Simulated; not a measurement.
Stepwise reaction of `CCOB(Cl)Cl` with hydrogen fluoride, as a gas-phase model of exchange steps in deposition or etching. ΔE in kJ/mol.

Computed with an electronic-structure code on PBE0-D4/def2-TZVP structures; ΔE is electronic, products minus reactants. CBS: MP2 limit from def2 TZ/QZ plus the TZ coupled-cluster correction, frozen cores. This one scheme is used for every species. Functionals use def2-TZVPP. B3LYP here is the variant with VWN-RPA as its local correlation; programs differ in this. Each species was taken in one conformer, which may not be the lowest.

```
step                              reaction  PBE-D4  B3LYP-D4  ωB97M-V  CCSD(T)/CBS
   2  `CCOB(F)Cl` + H–F → `CCOB(F)F` + HCl   -49.3     -59.6    -58.3        -54.1
```

**Question.** Give the row of step 1, `CCOB(Cl)Cl` + H–F → `CCOB(F)Cl` + HCl. (Estimate.)

**Answer.** Computed: 
```
step                                reaction  PBE-D4  B3LYP-D4  ωB97M-V  CCSD(T)/CBS
   1  `CCOB(Cl)Cl` + H–F → `CCOB(F)Cl` + HCl   -51.8     -61.1    -60.4        -53.5
```

**Question.** By hand: ΔE of the 2 steps together at CCSD(T)/CBS.

**Answer.** (-53.5) + (-54.1) = -107.6 kJ/mol, or -53.8 kJ/mol a step.

In ΔE the steps differ by no more than 0.6 kJ/mol. All are downhill at CCSD(T)/CBS. PBE-D4 differs from CCSD(T)/CBS by 1.7 to 4.8 kJ/mol a step. Isolated molecules leave out the surface, adducts and barriers. Largest T1 diagnostic: 0.012.

Wall-clock times of runs on species here (2 to 11 atoms): PBE0-D4/def2-TZVPP single point (5 runs), 0.15 to 39 s each on 2 to 4 threads; CCSD(T)/def2-TZVPP single point (5 runs), 0.25 s to 6.7 min each on 2 to 4 threads, plus one NVIDIA H100 GPU for one of the runs. They ran on AMD EPYC 7B13 or Arm Neoverse N1 (where recorded). Some hosts and some GPUs were shared, and the program was a development build.
